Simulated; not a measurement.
All values below come from PBE-D3(BJ)/def2-SVP. All species are isolated molecules in the gas phase. One relaxed conformer stands for a flexible species; it need not be the lowest.  In the def2 sets, heavy atoms carry core potentials.

Reference species: football cage [(HSn)11(tert-butylSn)O14(OH)6]2+, six-coordinate site (charge +2, multiplicity 1).

```yaml
LUMO: -8.16 eV
vertical electron affinity (Delta-SCF): 6.73 eV
HOMO–LUMO gap: 2.95 eV
```

After one change: the LUMO falls by 0.09 eV; the vertical electron affinity (Delta-SCF) rises by 0.06 eV; the HOMO–LUMO gap rises by 0.52 eV.

### Question
What was changed between the two runs? The new species is one of these.
A. football cage [(HSn)11(benzylSn)O14(OH)6]2+, six-coordinate site
B. football cage [(HSn)11(isopropylSn)O14(OH)6]2+, six-coordinate site
C. football cage [(HSn)11(allylSn)O14(OH)6]2+, six-coordinate site
D. football cage [(HSn)11(vinylSn)O14(OH)6]2+, six-coordinate site

### Answer
D, football cage [(HSn)11(vinylSn)O14(OH)6]2+, six-coordinate site
